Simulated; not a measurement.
Reactions of `CC(C)(C)C#N`.

Computed with an electronic-structure code on PBE0-D4/def2-TZVP structures; ΔE is electronic, products minus reactants. CCSD(T)/CBS is the MP2 limit (def2-TZVPP, def2-QZVPP) plus CCSD(T) − MP2 in def2-TZVPP, frozen cores. This one scheme is used for every species. def2 core potentials past Kr. For Nb outer-core shells are correlated without core-valence functions, which leaves a few kJ/mol of doubt a bond. Each species was taken in one conformer, which may not be the lowest. Close contacts that the SMILES don't draw, and that count in the energies: O···B 1.68 Å in `BCO`.

(1) Order these by ΔE at CCSD(T)/CBS, lowest first. (Estimate.)
A. `CC(C)(C)C#N` + `O[Si]Cl` → `CC(C)(C)O[Si]Cl` + `C#N`
B. `CC(C)(C)C#N` → `C#N` + isobutene
C. `CC(C)(C)C#N` + H₂ → `CC(C)C#N` + CH₄
D. `CC(C)(C)C#N` + `BCO` → `BCOC#N` + `CC(C)C`
E. `CC(C)(C)C#N` + `C#CC#C` → `C#CC#CC` + `CC(C)C#N`
F. `CC(C)(C)C#N` + `[CH3][Nb](=[NH])([NH2])[F]` → `C[N]=[Nb]([CH3])([NH2])[F]` + `CC(C)C#N`

Largest T1 diagnostic: 0.020, for `[CH3][Nb](=[NH])([NH2])[F]`.

Answers

(1) C (-58.8 kJ/mol), E (-16.2 kJ/mol), F (+20.0 kJ/mol), A (+58.5 kJ/mol), D (+74.1 kJ/mol), B (+128.6 kJ/mol).

Wall-clock times of runs on species here: PBE0-D4/def2-TZVP vibrational analysis (15 runs), 0.15 s to 5.7 min each. They ran on 2 to 4 threads of various AMD EPYC, Arm Neoverse and Intel Xeon processors (where recorded), plus one NVIDIA H100 GPU for 3 of the runs. Some shared hosts and GPUs; development build.
